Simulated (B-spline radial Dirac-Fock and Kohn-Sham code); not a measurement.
## Characteristic X-ray lines: At⁵⁵⁺

System: At⁵⁵⁺, [Ar] 3d10 4s2.

Input file task.json (cfg lists n, l and occupation; rrms is the nuclear radius in fm):

```json
{"items": [{
  "Z": 85,
  "q": 55,
  "cfg": [[1, 0, 2], [2, 0, 2], [2, 1, 6], [3, 0, 2], [3, 1, 6], [3, 2, 10], [4, 0, 2]],
  "A": 210,
  "rrms": 5.5391,
  "do": ["binding"]
}]}
```

Launch: `python xray_run.py task.json out`

These are calculated numbers from a radial finite-basis atomic code; the model is Dirac-Fock ΔSCF + Breit + QED. A line energy is the difference of two single-hole energies; the list is a selection of electric-dipole transitions between resolved j subshells. No correlation.

```
line  energy (keV)  wavelength (Å)
 Kβ1        92.572         0.13393
 Kβ3        91.956         0.13483
 Kα1        81.583         0.15197
 Kα2        79.000         0.15694
 Lγ5        16.390         0.75644
 Lβ3        14.270         0.86886
 Lβ1        14.043         0.88290
 Lβ6        13.807         0.89796
 Lβ4        13.654         0.90806
  Lη        12.649         0.98021
 Lα1        11.589          1.0698
 Lα2        11.460          1.0819
  Lℓ        10.066          1.2317
```
